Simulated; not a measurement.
Results at the PBE0-D4/def2-TZVP geometry: HOMO–LUMO gap (PBE0/def2-TZVPP) 4.94 eV; LUMO energy (ωB97M-V/def2-TZVPP) -0.36 eV; size of the dipole moment (PBE/def2-TZVPP) 1.90 D.

Each molecule was computed in one conformer, which needn't be the lowest.

(1) Which molecule gave them?
A. `OC(O)=CF`
B. `CN1[SiH2]C1F`
C. `O=CBCl`
D. `O[Si]1(F)C=N1`

Answers

(1) C. The others give `O[Si]1(F)C=N1`: 5.69, 1.18, 2.44; `CN1[SiH2]C1F`: 6.77, 1.31, 2.20; `OC(O)=CF`: 7.24, 2.44, 1.38.

Wall-clock times of runs on species here: PBE0-D4/def2-TZVP vibrational analysis (3 runs), 43 s to 1.8 min each. They ran on 2 threads of various Arm Neoverse and Intel Xeon processors. Shared hosts; development build.
